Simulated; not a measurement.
InCl2(nPr) (C3H7Cl2In), 13 atoms. Hardware: 2 threads of AMD EPYC 7R13 on a shared host.

In the def2 sets In takes a core potential; there is no spin–orbit coupling. Correlated methods freeze 17 core orbitals; core or outer-core shells of In are correlated, in sets that lack core-valence functions.

**Question.** How many basis functions does each of these runs have, and roughly what does it cost? PBE-D4/def2-SVP, charge 0 singlet, energy, from earlier orbitals; r2SCAN-D4/def2-TZVP, charge 0 triplet at the geometry of the charge 0 singlet, energy, from earlier orbitals; LC-ωPBE (ω = 0.15 bohr⁻¹)/def2-SVP, charge 1 doublet at the geometry of the charge 0 singlet, energy, from earlier orbitals; PBE0-D4/def2-TZVP, charge 1 doublet at the geometry of the charge 0 singlet, energy; LC-ωPBE (ω = 0.10 bohr⁻¹)/def2-SVP, charge -1 doublet at the geometry of the charge 0 singlet, energy, from earlier orbitals; LC-ωPBE (ω = 0.20 bohr⁻¹)/def2-SVP, charge 0 singlet, energy, from earlier orbitals; LC-ωPBE (ω = 0.10 bohr⁻¹)/def2-SVP, charge 1 doublet at the geometry of the charge 0 singlet, energy, from earlier orbitals; RPA@PBE/def2-TZVP, charge 0 singlet, energy, from earlier orbitals; LC-ωPBE (ω = 0.20 bohr⁻¹)/def2-SVP, charge -1 doublet at the geometry of the charge 0 singlet, energy, from earlier orbitals; LC-ωPBE (ω = 0.30 bohr⁻¹)/def2-SVP, charge 0 singlet, energy, from earlier orbitals; HSE06-D4/def2-TZVP, charge 0 singlet, energy, from earlier orbitals; LC-ωPBE (ω = 0.30 bohr⁻¹)/def2-SVP, charge -1 doublet at the geometry of the charge 0 singlet, energy, from earlier orbitals.

**Answer.** Other jobs shared the machine, so times can vary by a factor of up to 3. A dash marks memory too small to be measured apart from the calling script's.

| run | functions | fitting or Cholesky vectors | wall time | peak host memory (GiB) |
| --- | --- | --- | --- | --- |
| PBE-D4/def2-SVP, charge 0 singlet, energy, from earlier orbitals | 139 | 1586 | 2.2 s | – |
| LC-ωPBE (ω = 0.20 bohr⁻¹)/def2-SVP, charge 0 singlet, energy, from earlier orbitals | 139 | 1586 | 2.7 s | – |
| LC-ωPBE (ω = 0.30 bohr⁻¹)/def2-SVP, charge 0 singlet, energy, from earlier orbitals | 139 | 1586 | 2.9 s | – |
| HSE06-D4/def2-TZVP, charge 0 singlet, energy, from earlier orbitals | 259 | 1865 | 8 s | 0.99 |
| RPA@PBE/def2-TZVP, charge 0 singlet, energy, from earlier orbitals | 259 | 1848 | 11 s | 0.75 |
| LC-ωPBE (ω = 0.10 bohr⁻¹)/def2-SVP, charge 1 doublet at the geometry of the charge 0 singlet, energy, from earlier orbitals | 139 | 1586 | 11 s | – |
| LC-ωPBE (ω = 0.20 bohr⁻¹)/def2-SVP, charge -1 doublet at the geometry of the charge 0 singlet, energy, from earlier orbitals | 139 | 1586 | 12 s | – |
| LC-ωPBE (ω = 0.15 bohr⁻¹)/def2-SVP, charge 1 doublet at the geometry of the charge 0 singlet, energy, from earlier orbitals | 139 | 1586 | 12 s | – |
| LC-ωPBE (ω = 0.30 bohr⁻¹)/def2-SVP, charge -1 doublet at the geometry of the charge 0 singlet, energy, from earlier orbitals | 139 | 1586 | 13 s | 0.56 |
| LC-ωPBE (ω = 0.10 bohr⁻¹)/def2-SVP, charge -1 doublet at the geometry of the charge 0 singlet, energy, from earlier orbitals | 139 | 1586 | 14 s | – |
| r2SCAN-D4/def2-TZVP, charge 0 triplet at the geometry of the charge 0 singlet, energy, from earlier orbitals | 259 | 1748 | 21 s | 0.58 |
| PBE0-D4/def2-TZVP, charge 1 doublet at the geometry of the charge 0 singlet, energy | 259 | 1865 | 22 s | 1.2 |
